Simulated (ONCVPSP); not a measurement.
**Building the ONCV potential for gadolinium (BLYP, scalar-relativistic).**

ONCVPSP 4.0.1 input, shortened (lines: element, Z, core and valence counts, functional; n l f; lmax; l rc ep ncon nbas qcut; lloc lpopt rc5 dvloc0; l nproj debl; icmod fcfact rcfact), BLYP, scalar-relativistic:

```
  Gd 64.00    9    5  -106131      upf
    1    0    2.00
    2    0    2.00
    2    1    6.00
    3    0    2.00
    3    1    6.00
    3    2   10.00
    4    0    2.00
    4    1    6.00
    4    2   10.00
    4    3    7.00
    5    0    2.00
    5    1    6.00
    5    2    1.00
    6    0    2.00
    3
    0    2.00    0.00    4    9    6.80
    1    1.75    0.00    3    7    5.60
    2    2.50    0.00    4    7    3.70
    3    1.10    0.00    5    9   13.50
    4    4    1.05    0.00
    0    2    3.90
    1    1    1.60
    2    1    2.00
    3    3    2.00
    0    0.00    0.00
```

All-electron outer shells of the reference configuration (BLYP, scalar-relativistic, ld1.x):

```
shell  level (eV)  outermost node (bohr)  outermost maximum (bohr)
   4d     -147.40                   0.27                      0.56
   5s      -49.51                   0.65                      1.20
   5p      -27.02                   0.70                      1.35
   4f       -8.45                      –                      0.56
   6s       -3.99                   1.60                      3.33
   5d       -2.38                   0.79                      1.97
```

What the tests gave:

```
Cutoffs needed      : 178 Ha and 276 Ha (the cutoffs (Ha) at which the residual kinetic energy of the hardest occupied pseudo-wave falls to 1 and 0.1 mHa per electron)
Ghost test          : no bound ghost flagged; GHOST(+) flagged for s at 19.1 eV
Configuration tests : 2 of 4 tests not solved or not reliable
```

Generation and tests took about 5.6 s on one core of a shared server CPU.
